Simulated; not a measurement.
Results of a calculation; reference values are marked as such.
Question: No2+, configuration [Rn] 5f13 7s1 (not the ground configuration). Code: a radial shooting solver on a logarithmic mesh with Libxc functionals. Model: scalar-relativistic Kohn-Sham, PBE, spin-unpolarised, spherical densities, finite nucleus; Fermi nuclear charge, rms radius 5.9 fm (estimated from 0.836 A^(1/3) + 0.57 fm). Some entries of the table are withheld. Estimate them.

orbital  occ.  eigenvalue (eV)  <1/r> (bohr^-1)  <r^2> (bohr^2)
1s          2        -149960.5            149.8       0.0001927
2s          2              (1)            35.39        0.002838
2p          6        -23278.85            27.63        0.002706
3s          2        -7630.105            12.89         0.01824
3p          6        -6014.174            10.75         0.02052
3d         10        -4830.529            9.832         0.01727
4s          2        -2069.071            5.651         0.08242
4p          6        -1543.597            4.814         0.09938
4d         10              (2)            4.337          0.1073
4f         14        -642.1102            3.997          0.1005
5s          2              (3)            2.628          0.3326
5p          6        -325.2581            2.218          0.4326
5d         10        -169.2153            1.868          0.5799
6s          2         -84.8372              (4)           1.593
6p          6         -45.5664           0.8526           2.584
5f         13         -27.5166              (5)             (6)
7s          1         -18.0043           0.4138           10.23
6d          0         -15.5569           0.5190           6.860
7p          0         -11.5241           0.3091           17.99

Answer: 
(1) 2s eigenvalue (eV): -29235.30
(2) 4d eigenvalue (eV): -1092.436
(3) 5s eigenvalue (eV): -494.8285
(4) 6s <1/r> (bohr^-1): 1.116
(5) 5f <1/r> (bohr^-1): 1.316
(6) 5f <r^2> (bohr^2): 1.241

Timing: the run behind this took 0.28 s on one thread (processor not recorded).
